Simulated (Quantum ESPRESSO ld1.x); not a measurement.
The numbers below are computed, except where a source is named.
Species: Po II. Configuration: [Hg] 6p2 7p1 (not the ground configuration).

Level of theory: Dirac Kohn-Sham, revPBE, spin-unpolarised, spherical densities, point nucleus; open shells fill j = l - 1/2 first (ld1.x of Quantum ESPRESSO 7.5).

Energy parts (hartree):
total: -22247.61
kinetic: 26151.77
electron-nucleus: -56481.43
Hartree: 8489.22
exchange-correlation: -407.17

Orbitals (lengths in bohr, moments of r in powers of bohr; r(max) is where P^2 peaks):
[
 {"orbital": "1s1/2", "occ.": "2", "eigenvalue (hartree)": "-3422.42", "<r^2>": "0.0003352", "r(max)": "0.0095"},
 {"orbital": "2s1/2", "occ.": "2", "eigenvalue (hartree)": "-617.465", "<r^2>": "0.005014", "r(max)": "0.056"},
 {"orbital": "2p1/2", "occ.": "2", "eigenvalue (hartree)": "-593.401", "<r^2>": "0.003517", "r(max)": "0.041"},
 {"orbital": "2p3/2", "occ.": "4", "eigenvalue (hartree)": "-503.111", "<r^2>": "0.004695", "r(max)": "0.048"},
 {"orbital": "3s1/2", "occ.": "2", "eigenvalue (hartree)": "-150.176", "<r^2>": "0.03246", "r(max)": "0.155"},
 {"orbital": "3p1/2", "occ.": "2", "eigenvalue (hartree)": "-139.321", "<r^2>": "0.02944", "r(max)": "0.145"},
 {"orbital": "3p3/2", "occ.": "4", "eigenvalue (hartree)": "-119.034", "<r^2>": "0.03573", "r(max)": "0.162"},
 {"orbital": "3d3/2", "occ.": "4", "eigenvalue (hartree)": "-101.370", "<r^2>": "0.02715", "r(max)": "0.125"},
 {"orbital": "3d5/2", "occ.": "6", "eigenvalue (hartree)": "-97.0872", "<r^2>": "0.02885", "r(max)": "0.130"},
 {"orbital": "4s1/2", "occ.": "2", "eigenvalue (hartree)": "-35.2711", "<r^2>": "0.1545", "r(max)": "0.350"},
 {"orbital": "4p1/2", "occ.": "2", "eigenvalue (hartree)": "-30.5339", "<r^2>": "0.1562", "r(max)": "0.346"},
 {"orbital": "4p3/2", "occ.": "4", "eigenvalue (hartree)": "-25.5015", "<r^2>": "0.1866", "r(max)": "0.379"},
 {"orbital": "4d3/2", "occ.": "4", "eigenvalue (hartree)": "-17.8284", "<r^2>": "0.1921", "r(max)": "0.371"},
 {"orbital": "4d5/2", "occ.": "6", "eigenvalue (hartree)": "-16.8897", "<r^2>": "0.2024", "r(max)": "0.379"},
 {"orbital": "4f5/2", "occ.": "6", "eigenvalue (hartree)": "-6.91160", "<r^2>": "0.2162", "r(max)": "0.333"},
 {"orbital": "5s1/2", "occ.": "2", "eigenvalue (hartree)": "-6.74472", "<r^2>": "0.7350", "r(max)": "0.755"},
 {"orbital": "4f7/2", "occ.": "8", "eigenvalue (hartree)": "-6.69194", "<r^2>": "0.2222", "r(max)": "0.336"},
 {"orbital": "5p1/2", "occ.": "2", "eigenvalue (hartree)": "-5.07968", "<r^2>": "0.8321", "r(max)": "0.786"},
 {"orbital": "5p3/2", "occ.": "4", "eigenvalue (hartree)": "-4.08356", "<r^2>": "1.010", "r(max)": "0.860"},
 {"orbital": "5d3/2", "occ.": "4", "eigenvalue (hartree)": "-1.74154", "<r^2>": "1.520", "r(max)": "0.979"},
 {"orbital": "5d5/2", "occ.": "6", "eigenvalue (hartree)": "-1.61478", "<r^2>": "1.626", "r(max)": "1.01"},
 {"orbital": "6s1/2", "occ.": "2", "eigenvalue (hartree)": "-1.03788", "<r^2>": "4.424", "r(max)": "1.77"},
 {"orbital": "6p1/2", "occ.": "2", "eigenvalue (hartree)": "-0.66228", "<r^2>": "6.142", "r(max)": "2.03"},
 {"orbital": "6p3/2", "occ.": "0", "eigenvalue (hartree)": "-0.54842", "<r^2>": "7.701", "r(max)": "2.25"},
 {"orbital": "7p1/2", "occ.": "1", "eigenvalue (hartree)": "-0.18327", "<r^2>": "42.22", "r(max)": "5.75"},
 {"orbital": "7p3/2", "occ.": "0", "eigenvalue (hartree)": "-0.16781", "<r^2>": "47.98", "r(max)": "6.11"}
]

The highest occupied level is 7p1/2 at -4.987 eV. The configuration is held as typed, so some empty levels lie below it. The density falls to 0.001 e/bohr^3 at r = 4.29 bohr. Summed over all electrons, <r^2> = 93.37 bohr^2, which gives a Langevin (diamagnetic) susceptibility term of -73.9 x 10^-6 cm^3/mol.

The run behind this took 0.86 s (wall time) on one thread (processor not recorded).
